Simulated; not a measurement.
Consider the cleavage of the Sn–Sn bond: `[SnH3][SnH3]` + ethanol → `CC[O][SnH3]` + `[SnH4]`.

Calculated with an electronic-structure code (gas phase, PBE0-D4/def2-TZVP geometries, no zero-point term in ΔE). CCSD(T)/CBS adds triple-zeta CCSD(T) − MP2 to the extrapolated MP2 energy (def2 sets, frozen cores). Functionals use def2-TZVPP. B3LYP here is the variant with VWN-RPA as its local correlation; programs differ in this. def2 core potentials past Kr. For Sn outer-core shells are correlated without core-valence functions, which leaves a few kJ/mol of doubt a bond. One conformer a species, not always the lowest.

`[SnH3][SnH3]`:

```xyz
8

Sn   -0.839   -0.203   -1.081
Sn    0.839    0.202    1.081
H    -0.972   -1.867   -1.436
H    -2.402    0.401   -0.750
H    -0.238    0.595   -2.466
H     0.957    1.866    1.447
H     2.407   -0.385    0.744
H     0.248   -0.610    2.462
```

`CCO`:

Z-matrix (Å, degrees):
```
C
C 1 1.513
H 1 1.092 2 110.6
H 1 1.093 2 110.8 3 120.4
H 1 1.095 2 111.1 3 -120.1
O 2 1.413 1 112.9 3 56.8
H 2 1.099 1 110.2 3 -178.8
H 2 1.093 1 110.3 3 -60.9
H 6 0.961 2 108.2 1 58.8
```

`CC[O][SnH3]`:

Z-matrix (Å, degrees):
```
C
C 1 1.511
H 1 1.092 2 110.3
H 1 1.093 2 110.7 3 120.2
H 1 1.092 2 110.3 3 -119.5
O 2 1.408 1 109.1 3 59.7
H 2 1.102 1 109.5 3 -61.9
H 2 1.102 1 109.5 3 -178.6
Sn 6 1.967 2 118.9 1 179.9
H 9 1.709 6 107.5 2 -60.2
H 9 1.709 6 107.5 2 59.2
H 9 1.699 6 103.9 2 179.5
```

`[SnH4]`:

Cartesian coordinates in Å:
```
Sn 0.000 0.000 0.000
H -1.106 1.250 0.342
H 1.590 0.599 0.124
H -0.268 -0.579 -1.580
H -0.217 -1.270 1.115
```

| level | ΔE (kcal/mol) | difference from CCSD(T)/CBS |
| --- | --- | --- |
| LDA (SPW92) | 15.0 | 1.9 |
| B97M-V | 7.2 | -5.9 |
| B3LYP-D4 | 12.3 | -0.8 |
| ωB97X-V | 11.2 | -1.9 |
| ωB97M-V | 12.5 | -0.6 |
| PBE | 14.4 | 1.3 |
| BLYP | 12.1 | -1.0 |
| r2SCAN | 12.5 | -0.6 |
| PBE0 | 15.3 | 2.2 |
| B3LYP | 12.9 | -0.2 |
| HF/def2-SVP | 13.3 | 0.2 |
| CCSD(T)/def2-SVP | 12.0 | -1.1 |
| SCS-MP2/def2-TZVPP | 10.9 | -2.2 |
| HF/def2-QZVPP | 10.9 | -2.2 |
| HF/CBS(def2) | 10.9 | -2.2 |
| MP2/CBS(def2) | 14.1 | 1.0 |
| CCSD(T)/CBS | 13.1 | 0 |

Largest T1 diagnostic among the species: 0.013.

From PBE to PBE0 (25 % exact exchange), in def2-TZVPP and without D4, ΔE moves by +0.9 kcal/mol. At CCSD(T), def2-SVP lies −1.1 kcal/mol from the extrapolated value and def2-TZVPP −1.6 kcal/mol.

CCSD(T)/CBS has its own doubt, a few kJ/mol and more with outer-core shells, so smaller differences from it don't rank the levels.

Wall times of runs on species here (5 to 12 atoms): PBE0-D4/def2-TZVPP single point (4 runs), 0.6 to 4.1 s each; B3LYP-D4/def2-TZVPP single point (4 runs), 0.8 to 6.5 s each; B97M-V/def2-TZVPP single point (4 runs), 2.1 to 12 s each; wB97M-V/def2-TZVPP single point (4 runs), 3.3 to 13 s each; MP2/def2-QZVPP single point (3 runs), 4.8 to 33 s each; PBE0-D4/def2-TZVP vibrational analysis (4 runs), 22 s to 2.9 min each. They ran on 2 to 4 threads of various AMD EPYC and Arm Neoverse processors (where recorded). Some hosts were shared, and the program was a development build.
